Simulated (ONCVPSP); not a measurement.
# Pseudopotential generation for Pu (Z = 94): ONCV, PBE, scalar-relativistic.

The input file (ONCVPSP 4.0.1):

```
# ATOM AND REFERENCE CONFIGURATION
# atsym  z   nc   nv     iexc    psfile
  Pu 94.00   13    5        4      upf
#
#   n    l    f
    1    0    2.00
    2    0    2.00
    2    1    6.00
    3    0    2.00
    3    1    6.00
    3    2   10.00
    4    0    2.00
    4    1    6.00
    4    2   10.00
    4    3   14.00
    5    0    2.00
    5    1    6.00
    5    2   10.00
    5    3    6.00
    6    0    2.00
    6    1    6.00
    7    0    1.50
    7    1    0.50
#
# PSEUDOPOTENTIAL AND OPTIMIZATION
# lmax
    3
#
#   l,   rc,      ep,       ncon, nbas, qcut
    0    2.50    0.00    5   10    4.80
    1    3.10    0.00    4    8    4.20
    2    2.85    0.23    5    8    3.10
    3    1.80    0.00    4    8   11.50
#
# LOCAL POTENTIAL
# lloc, lpopt,  rc(5),   dvloc0
    4    5    1.30   -1.00
#
# VANDERBILT-KLEINMAN-BYLANDER PROJECTORs
# l, nproj, debl
    0    2    2.50
    1    2    0.70
    2    2    1.00
    3    2    1.50
#
# MODEL CORE CHARGE
# icmod, fcfact, rcfact
    0    0.00    0.00
#
# LOG DERIVATIVE ANALYSIS
# epsh1, epsh2, depsh
   -3.00    5.00    0.02
#
# OUTPUT GRID
# rlmax, drl
    6.00    0.01
#
# TEST CONFIGURATIONS
# ncnf
    4
# nvcnf
#   n    l    f
    5
    5    3    6.00
    6    0    2.00
    6    1    6.00
    7    0    2.00
    7    1    0.00
#
    5
    5    3    6.00
    6    0    2.00
    6    1    6.00
    7    0    1.00
    7    1    0.00
#
    5
    5    3    6.00
    6    0    2.00
    6    1    6.00
    7    0    0.00
    7    1    0.00
#
    6
    5    3    6.00
    6    0    2.00
    6    1    6.00
    7    0    1.00
    7    1    0.00
    6    2    1.00
#
```

Command:

```bash
oncvpsp.x < Pu.dat > Pu.out
```

Output (shortened: citation, most of the input echo, consistency checks and plot data are left out):

```
ONCVPSP  (Optimized Norm-Conservinng Vanderbilt PSeudopotential)
scalar-relativistic version 4.0.1

#   n    l    f        energy (Ha)
    1    0    2.00    -4.4985293E+03
    2    0    2.00    -8.4802662E+02
    2    1    6.00    -6.9841773E+02
    3    0    2.00    -2.1557107E+02
    3    1    6.00    -1.7429013E+02
    3    2   10.00    -1.3983465E+02
    4    0    2.00    -5.5600371E+01
    4    1    6.00    -4.2138182E+01
    4    2   10.00    -2.9053446E+01
    4    3   14.00    -1.5333008E+01
    5    0    2.00    -1.2425598E+01
    5    1    6.00    -8.2232147E+00
    5    2   10.00    -3.9227048E+00
    5    3    6.00    -1.0109093E-01
    6    0    2.00    -1.8308221E+00
    6    1    6.00    -8.5208125E-01
    7    0    1.50    -1.5990402E-01
    7    1    0.50    -4.9272383E-02

Reference configufation results
  iterations    33
  all-electron total energy (Ha)   -2.95709953D+04

Begin loop to  construct optimized pseudo wave functions
and semi-local pseudopoentials for all angular momenta

Calculating optimized projector #   1

 for l=   0

    Fraction of norm inside rc  0.979160
    Optimizing pswf for qcut=   4.80 a_B^-1,  ecut=  11.54 Ha
    Residual kinetic energy error=  2.56D-05 Ha

    Energy error per electron        Cutoff
         Ha          eV             Ha
         0.01000     0.27211        6.17
         0.00100     0.02721        8.58
         0.00010     0.00272       10.59
         0.00001     0.00027       24.12

Calculating optimized projector #   2

 for l=   0

    Fraction of norm inside rc  0.103117
    Optimizing pswf for qcut=   4.80 a_B^-1,  ecut=  11.54 Ha
    Residual kinetic energy error=  2.35D-05 Ha

    Energy error per electron        Cutoff
         Ha          eV             Ha
         0.01000     0.27211        3.05
         0.00100     0.02721        8.12
         0.00010     0.00272       10.36
         0.00001     0.00027       15.93

Calculating optimized projector #   1

 for l=   1

    Fraction of norm inside rc  0.969519
    Optimizing pswf for qcut=   4.20 a_B^-1,  ecut=   8.81 Ha
    Residual kinetic energy error=  1.90D-07 Ha

    Energy error per electron        Cutoff
         Ha          eV             Ha
         0.01000     0.27211        4.07
         0.00100     0.02721        5.39
         0.00010     0.00272        6.51
         0.00001     0.00027        7.43

Calculating optimized projector #   2

 for l=   1

    Fraction of norm inside rc  0.048010
    Optimizing pswf for qcut=   4.20 a_B^-1,  ecut=   8.81 Ha
    Residual kinetic energy error=  2.51D-07 Ha

    Energy error per electron        Cutoff
         Ha          eV             Ha
         0.01000     0.27211        2.46
         0.00100     0.02721        3.95
         0.00010     0.00272        5.11
         0.00001     0.00027        6.19

WARNING wellstate: moderately localized bound state found for n= 6 l=  2
WARNING scattering state with energy  0.05000000
WARNING will be used for the first projector

   Wellstate for l =  2  n =  7
     eigenvalue =   0.0500
     asymptotic potential =   0.5500
     half-point radius = 22.2021

   Wellstate for l =  2  n =  8
     eigenvalue =   1.0500
     asymptotic potential =   1.5500
     half-point radius =  6.1640

Calculating optimized projector #   1

 for l=   2

    Fraction of norm inside rc  0.079350
    Optimizing pswf for qcut=   3.10 a_B^-1,  ecut=   4.81 Ha
    Residual kinetic energy error=  2.38D-04 Ha

    Energy error per electron        Cutoff
         Ha          eV             Ha
         0.01000     0.27211        2.39
         0.00100     0.02721        3.92
         0.00010     0.00272        5.47
         0.00001     0.00027       11.07

Calculating optimized projector #   2

 for l=   2

    Fraction of norm inside rc  0.141274
    Optimizing pswf for qcut=   3.10 a_B^-1,  ecut=   4.81 Ha
    Residual kinetic energy error=  4.05D-03 Ha

    Energy error per electron        Cutoff
         Ha          eV             Ha
         0.01000     0.27211        4.19
         0.00100     0.02721        5.61
         0.00010     0.00272        9.95
         0.00001     0.00027       19.44

   Wellstate for l =  3  n =  7
     eigenvalue =   1.3989
     asymptotic potential =   1.8989
     half-point radius =  4.9337

Calculating optimized projector #   1

 for l=   3

    Fraction of norm inside rc  0.774060
    Optimizing pswf for qcut=  11.50 a_B^-1,  ecut=  66.10 Ha
    Residual kinetic energy error=  5.06D-07 Ha

    Energy error per electron        Cutoff
         Ha          eV             Ha
         0.01000     0.27211       36.09
         0.00100     0.02721       43.29
         0.00010     0.00272       49.31
         0.00001     0.00027       54.44

Calculating optimized projector #   2

 for l=   3

    Fraction of norm inside rc  0.073405
    Optimizing pswf for qcut=  11.50 a_B^-1,  ecut=  66.10 Ha
    Residual kinetic energy error=  5.23D-09 Ha

    Energy error per electron        Cutoff
         Ha          eV             Ha
         0.01000     0.27211       32.63
         0.00100     0.02721       41.24
         0.00010     0.00272       48.07
         0.00001     0.00027       53.84

Construct Vanderbilt / Kleinmman-Bylander projectors

B matrix Hermiticity error, ll=   0
   1   2    1.6350E-04

  Orthonormal projector coefficients  1.2219E+01  1.2919E+00

B matrix Hermiticity error, ll=   1
   1   2    3.7149E-05

  Orthonormal projector coefficients  7.8600E+00  4.8509E-01

B matrix Hermiticity error, ll=   2
   1   2    2.3682E-05

  Orthonormal projector coefficients  5.6711E+00  4.4546E-01

B matrix Hermiticity error, ll=   3
   1   2   -2.0747E-04

  Orthonormal projector coefficients -2.8073E+00 -9.9887E-01

Pseudoatom total energy  -71.813780

Diagnostic tests using Vanderbilt-Kleinman-Bylander pseudopotentials
  1 or more projectors used as specified by nproj input data

   l    rcore       rmatch      e in        delta e   norm test  slope test

   0   2.5109152   2.5871520  -1.8308221   0.0000014   1.0001851   1.0001737
   0   2.5109152   2.5871520  -0.1599040   0.0000008   1.0000200   1.0000155

   1   3.1142921   3.2088488  -0.8520812  -0.0000001   1.0000723   1.0000690
   1   3.1142921   3.2088488  -0.0492724   0.0000005   1.0000038   0.9999960

   2   2.8640963   2.9510565   0.0500000   0.0000004   1.0000601   1.0000601
   2   2.8640963   2.9510565   1.0500000   0.0000056   1.0001873   1.0001873

   3   1.8069374   1.8617999  -0.1010909  -0.0000009   1.0001668   1.0001579
   3   1.8069374   1.8617999   1.3989091   0.0000208   1.0003651   1.0003651

 Testing for bound ghosts
   n   l    E NL Schr. Eq   E Basis Diag.   E Cutoff

       0                       -3.977524     71.47  WARNING - GHOST(-)
   1   0       -1.830821       -1.830820     71.47
   2   0       -0.159903       -0.147919     71.47

   2   1       -0.852081       -0.852066     31.47
       1                       -0.116123     31.47  WARNING - GHOST(-)
   3   1       -0.049272       -0.030171     31.47

   3   2       -0.070017       -0.066112     42.07

   4   3       -0.101092       -0.099286    119.13

 Testing for highly-localized positive-energy ghosts
       l    <radius>/rc     E Basis Diag.   E Cutoff

       2        0.604171        3.332741     42.07  WARNING - GHOST(+)

Test configuration 0

   n   l     f        eae           eps        diff
   1   0  2.0000-4498.52932677
   2   0  2.0000 -848.02662403
   2   1  6.0000 -698.41773311
   3   0  2.0000 -215.57106717
   3   1  6.0000 -174.29013044
   3   2 10.0000 -139.83464750
   4   0  2.0000  -55.60037149
   4   1  6.0000  -42.13818225
   4   2 10.0000  -29.05344606
   4   3 14.0000  -15.33300760
   5   0  2.0000  -12.42559848
   5   1  6.0000   -8.22321474
   5   2 10.0000   -3.92270482
   5   3  6.0000   -0.10109093   -0.10109184   -9.06D-07
   6   0  2.0000   -1.83082207   -1.83082063    1.45D-06
   6   1  6.0000   -0.85208125   -0.85208138   -1.33D-07
   7   0  1.5000   -0.15990402   -0.15990322    7.98D-07
   7   1  0.5000   -0.04927238   -0.04927184    5.46D-07

    Total energies and differences
      AE_ref= -2.95709953D+04  AE_tst= -2.95709953D+04  dif=  0.00D+00
      PS_ref= -7.18137797D+01  PS_tst= -7.18137797D+01  dif=  3.58D-12
      PSP excitation error= -3.58D-12

Test configuration 1

   n   l     f        eae           eps        diff
   1   0  2.0000-4498.50086023
   2   0  2.0000 -847.99848020
   2   1  6.0000 -698.38958404
   3   0  2.0000 -215.54320970
   3   1  6.0000 -174.26227361
   3   2 10.0000 -139.80677946
   4   0  2.0000  -55.57243803
   4   1  6.0000  -42.11024041
   4   2 10.0000  -29.02550677
   4   3 14.0000  -15.30510162
   5   0  2.0000  -12.39759996
   5   1  6.0000   -8.19513492
   5   2 10.0000   -3.89444682
   5   3  6.0000   -0.07247926   -0.07237853    1.01D-04
   6   0  2.0000   -1.80126021   -1.80142513   -1.65D-04
   6   1  6.0000   -0.82249646   -0.82269766   -2.01D-04
   7   0  2.0000   -0.14156597   -0.14158334   -1.74D-05

    Total energies and differences
      AE_ref= -2.95709953D+04  AE_tst= -2.95710494D+04  dif= -5.41D-02
      PS_ref= -7.18137797D+01  PS_tst= -7.18679260D+01  dif= -5.41D-02
      PSP excitation error=  2.87D-05

Test configuration 2

   n   l     f        eae           eps        diff
   1   0  2.0000-4498.72665127
   2   0  2.0000 -848.22317942
   2   1  6.0000 -698.61432638
   3   0  2.0000 -215.76691141
   3   1  6.0000 -174.48597504
   3   2 10.0000 -140.03051550
   4   0  2.0000  -55.79629313
   4   1  6.0000  -42.33411822
   4   2 10.0000  -29.24937385
   4   3 14.0000  -15.52886359
   5   0  2.0000  -12.62154630
   5   1  6.0000   -8.41932795
   5   2 10.0000   -4.11916589
   5   3  6.0000   -0.29809172   -0.29831965   -2.28D-04
   6   0  2.0000   -2.02932228   -2.02912744    1.95D-04
   6   1  6.0000   -1.05081741   -1.05059017    2.27D-04
   7   0  1.0000   -0.32805186   -0.32799549    5.64D-05

    Total energies and differences
      AE_ref= -2.95709953D+04  AE_tst= -2.95708168D+04  dif=  1.78D-01
      PS_ref= -7.18137797D+01  PS_tst= -7.16351913D+01  dif=  1.79D-01
      PSP excitation error= -1.20D-04

Test configuration 3

   n   l     f        eae           eps        diff
   1   0  2.0000-4498.98992567
   2   0  2.0000 -848.48494172
   2   1  6.0000 -698.87613484
   3   0  2.0000 -216.02736549
   3   1  6.0000 -174.74642569
   3   2 10.0000 -140.29101199
   4   0  2.0000  -56.05690746
   4   1  6.0000  -42.59475092
   4   2 10.0000  -29.50998567
   4   3 14.0000  -15.78934071
   5   0  2.0000  -12.88213240
   5   1  6.0000   -8.68016265
   5   2 10.0000   -4.38052676
   5   3  6.0000   -0.55909004   -0.55970031   -6.10D-04
   6   0  2.0000   -2.29366291   -2.29303647    6.26D-04
   6   1  6.0000   -1.31333919   -1.31252841    8.11D-04

    Total energies and differences
      AE_ref= -2.95709953D+04  AE_tst= -2.95703861D+04  dif=  6.09D-01
      PS_ref= -7.18137797D+01  PS_tst= -7.12043337D+01  dif=  6.09D-01
      PSP excitation error= -2.79D-04

Test configuration 4

   n   l     f        eae           eps        diff
   1   0  2.0000-4498.48725069
   2   0  2.0000 -847.98368419
   2   1  6.0000 -698.37476864
   3   0  2.0000 -215.52903110
   3   1  6.0000 -174.24810048
   3   2 10.0000 -139.79247156
   4   0  2.0000  -55.55823872
   4   1  6.0000  -42.09600180
   4   2 10.0000  -29.01122626
   4   3 14.0000  -15.29089278
   5   0  2.0000  -12.38304019
   5   1  6.0000   -8.18028879
   5   2 10.0000   -3.87880123
   5   3  6.0000   -0.05603497   -0.05633704   -3.02D-04
   6   0  2.0000   -1.78273898   -1.78408938   -1.35D-03
   6   1  6.0000   -0.80567896   -0.80606511   -3.86D-04
   7   0  1.0000   -0.13564278   -0.13575390   -1.11D-04
   6   2  1.0000   -0.04070815   -0.04057828    1.30D-04

    Total energies and differences
      AE_ref= -2.95709953D+04  AE_tst= -2.95709554D+04  dif=  3.98D-02
      PS_ref= -7.18137797D+01  PS_tst= -7.17736277D+01  dif=  4.02D-02
      PSP excitation error= -3.08D-04
```

Note: ghosts flagged at negative energy: s at -108.2 eV, p at -3.2 eV; GHOST(+) flagged for d at 90.7 eV. A true bound ghost makes a file unfit for plane-wave use.

The run took about 5.9 s on one core of a shared server CPU.
